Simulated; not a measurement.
**Molecular dynamics of CH8BNS**

input.yaml

```yaml
crystal:
  periodic: [false, false, false]
  atoms:
    - { symbol: B, position_ang: [0.009797, 0.291436, 0.083194] }
    - { symbol: H, position_ang: [-0.175294, -0.333596, 1.23111] }
    - { symbol: "N", position_ang: [1.39764, 0.014188, -0.312939] }
    - { symbol: H, position_ang: [1.604558, -0.977983, -0.396414] }
    - { symbol: H, position_ang: [1.645437, 0.457764, -1.194281] }
    - { symbol: C, position_ang: [-1.329957, 0.133049, -0.761006] }
    - { symbol: H, position_ang: [-1.467141, -0.910618, -1.073778] }
    - { symbol: H, position_ang: [-2.234833, 0.434188, -0.2185] }
    - { symbol: H, position_ang: [-1.277289, 0.743641, -1.671654] }
    - { symbol: S, position_ang: [-0.050735, 2.255939, 0.899715] }
    - { symbol: H, position_ang: [1.257823, 2.278519, 1.232382] }
    - { symbol: H, position_ang: [-0.150004, 0.678673, 1.444572] }
basis:
  gaussian: { orbitals: "6-31G*" }
hamiltonian:
  xc: b3lyp
  dispersion: d4
md:
  timestep: 0.5
  n_steps: 200
  ensemble: nve
  temperature: 300.0
  initial_velocities: maxwell_boltzmann
  seed: 10382
```

Command:

```bash
$ dft run input.yaml --threads 2 --pin off --max-ram 3072MiB --backend cpu --events-out ev --progress --plain --runs-dir out
```

It starts at the highest image of a converged band. Of that band: A structure lower than the first end lies on the path between it and the top, so the climb from that side starts below the end, which may itself be a saddle point or a shallow side well. Neighbouring images differ by up to 1.3 eV, so the band resolves the path poorly. A vibrational analysis at the climbing image gives one clearly imaginary mode, 929i cm⁻¹: a first-order saddle point.

Output, in part (step lines, the closing report, with atoms numbered from 0):

```
md step     0: t =     0.00 fs  T =   300.0 K  F+E_penalty+E_count = -14169.03243028 eV  E_kin = 0.387780 eV  conserved = -14168.64465028 eV  (26 SCF iters)
[... lines left out ...]
Total energy: -14170.61685334 eV, -520.7605641712 hartree
Atom 0 at     0.055995     0.721605    -0.017341 Å, force     0.142265    -1.564477    -2.861544 eV/Å
Atom 1 at    -0.212805    -5.449896     4.807321 Å, force     0.029078     0.031090     0.073525 eV/Å
Atom 2 at     1.303018     0.188403    -0.469413 Å, force     1.341783     0.936891     2.363008 eV/Å
Atom 3 at     1.409592    -0.520069    -1.154014 Å, force    -0.230217    -0.856191    -0.525969 eV/Å
Atom 4 at     2.218858     0.350445     0.049478 Å, force    -1.717872    -0.074661    -1.061164 eV/Å
Atom 5 at    -1.306684     0.299649    -0.776824 Å, force    -0.558610    -0.084263     0.795864 eV/Å
Atom 6 at    -2.170472    -0.061080    -0.155807 Å, force     0.814766     0.132007    -0.200383 eV/Å
Atom 7 at    -1.678603     1.225287    -1.220015 Å, force    -0.120948     0.114450    -0.198883 eV/Å
Atom 8 at    -1.188682    -0.404064    -1.600073 Å, force     0.216057    -0.297080    -0.019720 eV/Å
Atom 9 at    -0.048999     2.280859     0.769606 Å, force     0.205298     1.703658     1.516097 eV/Å
Atom 10 at     1.269555     2.596287     0.753367 Å, force    -0.092534    -0.010465     0.192818 eV/Å
Atom 11 at     0.042697    -5.178153     5.452336 Å, force    -0.029065    -0.030961    -0.073649 eV/Å
Dipole moment:     0.436178    -0.299715    -0.147949 e Å
```

The steps, from the saved trajectory:

| time (fs) | T (K) | potential energy less start (eV) | conserved less start (meV/atom) |
| --- | --- | --- | --- |
| 0 | 300 | 0.000 | 0.00 |
| 3 | 198 | 0.133 | 0.11 |
| 6 | 153 | 0.192 | 0.08 |
| 9 | 160 | 0.182 | 0.08 |
| 12 | 222 | 0.102 | 0.07 |
| 15 | 216 | 0.110 | 0.10 |
| 18 | 258 | 0.055 | 0.06 |
| 21 | 328 | -0.035 | 0.10 |
| 24 | 450 | -0.193 | 0.07 |
| 27 | 575 | -0.355 | 0.07 |
| 30 | 734 | -0.560 | 0.11 |
| 33 | 969 | -0.865 | 0.03 |
| 36 | 1136 | -1.080 | 0.06 |
| 39 | 1256 | -1.235 | 0.08 |
| 42 | 1338 | -1.341 | 0.04 |
| 45 | 1314 | -1.310 | 0.07 |
| 48 | 1298 | -1.289 | 0.09 |
| 51 | 1361 | -1.372 | 0.04 |
| 54 | 1418 | -1.445 | 0.06 |
| 57 | 1449 | -1.485 | 0.03 |
| 60 | 1374 | -1.388 | 0.04 |
| 63 | 1300 | -1.292 | 0.07 |
| 66 | 1251 | -1.228 | 0.04 |
| 69 | 1163 | -1.115 | 0.06 |
| 72 | 1098 | -1.030 | 0.12 |
| 75 | 1163 | -1.115 | 0.03 |
| 78 | 1158 | -1.108 | 0.06 |
| 81 | 1112 | -1.049 | 0.05 |
| 84 | 1031 | -0.944 | 0.10 |
| 87 | 1098 | -1.031 | 0.07 |
| 90 | 1189 | -1.149 | 0.07 |
| 93 | 1286 | -1.274 | 0.02 |
| 96 | 1336 | -1.337 | 0.12 |
| 99 | 1495 | -1.544 | 0.01 |

The run went to its last step. The conserved energy stayed within 0.13 meV per atom of its start (net change 0.02 meV per atom), so the integration is sound. The kinetic energy rose, since the run started high on the potential surface and went downhill. It ends in pieces (CH6BNS + H2), so much of that is their flight and rotation, not heat. A run of 0.1 ps of so small a system gives no equilibrium averages. The orbitals stay closed-shell, which can raise the energy where a bond breaks towards radicals; this wasn't checked here.

Between its relaxed ends the band would form B1–S10, H2–H12 and break B1–H2, S10–H12. These pairs go: B1–S10 2.13 → 1.75 Å, H2–H12 1.03 → 0.75 Å, B1–H2 1.32 → 7.84 Å, S10–H12 1.67 → 8.81 Å. In the last frame they stand as after the step (other bonds may differ from the relaxed reactants and products). Also parted: B1–H12 1.42 → 8.05 Å. It ends as CH6BNS + H2. Pairs count as bonded within 1.25 times the sum of covalent radii (0.12 Å more for H–H).

Last frame:

```xyz
12
Properties=species:S:1:pos:R:3
B 0.056 0.722 -0.017
H -0.213 -5.450 4.807
N 1.303 0.188 -0.469
H 1.410 -0.520 -1.154
H 2.219 0.350 0.050
C -1.307 0.300 -0.777
H -2.171 -0.061 -0.156
H -1.679 1.225 -1.220
H -1.189 -0.404 -1.600
S -0.049 2.281 0.770
H 1.270 2.596 0.753
H 0.043 -5.178 5.452
```

Run time: 6.8 min on 2 threads of Arm Neoverse V1, on a shared host, peak memory 0.16 GiB.
